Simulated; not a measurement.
The numbers below are computed, except where a source is named.
Cu3+, configuration [Ar] 3d8 (the NIST ground configuration). Code: a radial shooting solver on a logarithmic mesh with Libxc functionals. Model: Dirac Kohn-Sham, PBE, spin-unpolarised, spherical densities, point nucleus; open shells fill j = l - 1/2 first.

Unscreened Slater integrals over Kohn-Sham orbitals (cm^-1). Large and small components are both included. Empty in this configuration: 4s1/2.

integral,value
"F0(3d5/2,3d5/2)",236590
"F2(3d5/2,3d5/2)",109790
"F4(3d5/2,3d5/2)",68364
"F0(3d5/2,3d3/2)",237210
"F2(3d5/2,3d3/2)",110070
"G2(3d5/2,3d3/2)",109950
"G4(3d5/2,3d3/2)",68467
"F0(3d5/2,3p3/2)",250570
"F2(3d5/2,3p3/2)",118590
"G1(3d5/2,3p3/2)",146220
"G3(3d5/2,3p3/2)",88961
"F0(3d5/2,3p1/2)",252160
"G3(3d5/2,3p1/2)",89507
"F0(3d5/2,4s1/2)",119600
"G2(3d5/2,4s1/2)",14059
"F0(3d3/2,3d3/2)",237840
"F2(3d3/2,3d3/2)",110360
"F0(3d3/2,3p3/2)",251260
"F2(3d3/2,3p3/2)",118900
"G1(3d3/2,3p3/2)",146500
"G3(3d3/2,3p3/2)",89142
"F0(3d3/2,3p1/2)",252860
"G1(3d3/2,3p1/2)",147720
"F0(3d3/2,4s1/2)",119680
"G2(3d3/2,4s1/2)",13916
"F0(3p3/2,3p3/2)",268170
"F2(3p3/2,3p3/2)",134030
"F0(3p3/2,3p1/2)",269960
"G2(3p3/2,3p1/2)",134770
"F0(3p3/2,4s1/2)",121670
"G1(3p3/2,4s1/2)",8578.2
"F0(3p1/2,3p1/2)",271800
"F0(3p1/2,4s1/2)",121840
"G1(3p1/2,4s1/2)",8480.0
"F0(4s1/2,4s1/2)",95611

The calculation behind this needed 0.09 s on one thread (processor not recorded).
